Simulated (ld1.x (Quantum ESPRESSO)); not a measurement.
**Building the RRKJ potential for Hg (PBEsol, scalar-relativistic).**

```
Element                 : Hg
Generator               : ld1.x (Quantum ESPRESSO) 7.5
Type                    : norm-conserving RRKJ (Kleinman–Bylander form)
Functional              : PBEsol
Relativity              : scalar-relativistic
Frozen core             : [Kr] 4d10 4f14
Valence charge          : 20
Reference configuration : 5s2 5p6 5d10 6s2 6p0
Partial waves           : 5s (bound): rc 1.10 bohr; 5d (bound): rc 1.50 bohr; 5p (bound): rc 1.10 bohr
Local potential         : the p channel
Core correction         : none
rho0                    : 0.02
```

Occupied shells without a wave of their own: 6s. They enter only through the test configuration that unscreens the potential.

Q: Estimate the cutoffs (Ry, on a coarse ladder) from which the occupation-weighted sum of valence levels, in a spherical-Bessel basis at the reference potential, stays within 10 and 1 mRy of its value at 400 Ry.

A: 160 Ry and 260 Ry.

Q: Does the potential have ghost states?

A: No extra level below or beside the all-electron valence levels (s, d, p, f tested).

Q: Tests: 5s2 5p6 5d10 6s1 6p0; 5s2 5p6 5d10 6s0 6p0; 5s2 5p6 5d9 6s0 6p0; 5s2 5p6 5d10 6s0 6p2; 5s2 5p6 5d8 6s0 6p0; 5s2 5p6 5d10 6s1 6p1; 5s2 5p6 5d9 6s2 6p0. Which has the largest error in its energy relative to the reference configuration, and how large is it?

A: 5s2 5p6 5d8 6s0 6p0, with -1803 meV (all-electron minus pseudo) on +115.08 eV.

Time and hardware: the calculation behind this needed 3.7 s (wall time) on one thread (processor not recorded).
